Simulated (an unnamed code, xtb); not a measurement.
One start, two levels: H6S2Si2 (intended: SMILES [SiH3][SiH](S)S), every atom displaced at random, sigma 0.45 A.

```xyz
10

Si     0.8386    -0.0348     0.3602
Si    -0.4117     0.3992     1.0862
S      0.3271     1.2846    -1.8255
S     -2.1580     0.6247     0.4970
H      2.3061    -0.3549     0.9023
H      0.5778    -1.4879    -1.0540
H      0.4563    -1.5659     2.2200
H      0.5997     1.7340     0.4587
H     -0.5778     0.3507    -2.4847
H     -1.9581    -0.9498    -0.1602
```
Charge 0, spin multiplicity 1.

With GFN2-xTB as run in xtb 6.7.1 the first stationary point (minimum) lies 5547.1 kJ/mol below the start; it rearranges (lost Si1–H7, Si2–S3; formed Si1–S3, Si2–H7), SMILES S[SiH2][SiH2]S; point group Ci.

Q: What does PBE0/def2-TZVP, restricted (unnamed code) give from the same start?

A: The same connectivity: the first stationary point (minimum) lies 1938.6 kJ/mol below the start; it rearranges (lost Si1–H7, Si2–S3; formed Si1–S3, Si2–H7), SMILES S[SiH2][SiH2]S; point group C1.
Bonds (Å): Si1–Si2 2.342, Si1–S3 2.139, Si1–H5 1.486, Si1–H6 1.490, Si2–S4 2.151, Si2–H7 1.489, Si2–H8 1.485, S3–H9 1.347, S4–H10 1.344; angles (°): Si2–Si1–S3 108.0, Si2–Si1–H5 112.9, Si2–Si1–H6 109.3, S3–Si1–H5 106.2, S3–Si1–H6 112.2, H5–Si1–H6 108.3, Si1–Si2–S4 108.6, Si1–Si2–H7 112.5, Si1–Si2–H8 111.0, S4–Si2–H7 110.8, S4–Si2–H8 104.1, H7–Si2–H8 109.5, Si1–S3–H9 93.4, Si2–S4–H10 94.9. PBE0: Another start of this set ends 4.42 kJ/mol lower at this level (the intended structure, SMILES [SiH3][SiH](S)S; Cs). Bonds are judged by distance (1.2 times the sum of covalent radii, 1.32 for bridging hydrogen, 1.5 where pieces are held stiffly; atoms across a flat four-ring of two O, N, S or halogen bridges, and doubly bridged s-block atoms, are not joined).
